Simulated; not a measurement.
C₂H₉GaSe⁺, that is Ga(SeMe2)H3 with one electron fewer. Total charge 1; doublet. Geometry PBE0-D4/def2-SVP, that of the neutral singlet; atoms count from 1.

```xyz
13

Ga   -1.048   -1.830    0.223
Se   -0.795    0.726   -0.245
C     0.644    0.613   -1.538
C     0.280    1.152    1.311
H     1.380   -0.128   -1.199
H     1.105    1.601   -1.670
H     0.198    0.282   -2.485
H     1.041    0.373    1.452
H     0.740    2.141    1.186
H    -0.399    1.163    2.174
H    -1.697   -2.269   -1.148
H    -1.955   -1.739    1.512
H     0.506   -2.086    0.427
```

**Question.** Estimate the Mulliken populations from the PBE0/def2-TZVP orbitals of the program.

**Answer.** 
| atom | charge (e) | spin (α − β) |
| --- | --- | --- |
| Ga1 | 0.11 | 0.08 |
| Se2 | 0.44 | 0.62 |
| C3 | -0.42 | -0.02 |
| C4 | -0.42 | -0.02 |
| H5 | 0.21 | 0.02 |
| H6 | 0.21 | 0.02 |
| H7 | 0.21 | 0.00 |
| H8 | 0.21 | 0.02 |
| H9 | 0.21 | 0.01 |
| H10 | 0.21 | 0.00 |
| H11 | 0.00 | 0.04 |
| H12 | 0.00 | 0.07 |
| H13 | 0.01 | 0.16 |
Mulliken values depend strongly on the basis.

**Question.** Where does the spin sit?

**Answer.** Summed by element: Ga 0.08, Se 0.62, C -0.04, H 0.34, of 1 unpaired in all. Largest on single atoms: Se2 0.62, H13 0.16, Ga1 0.08.

**Question.** And the Mayer bond orders between heavy atoms (over 0.3)?

**Answer.** Ga1–Se2 0.47 (2.61 Å); Se2–C3 1.02 (1.94 Å); Se2–C4 1.01 (1.94 Å).
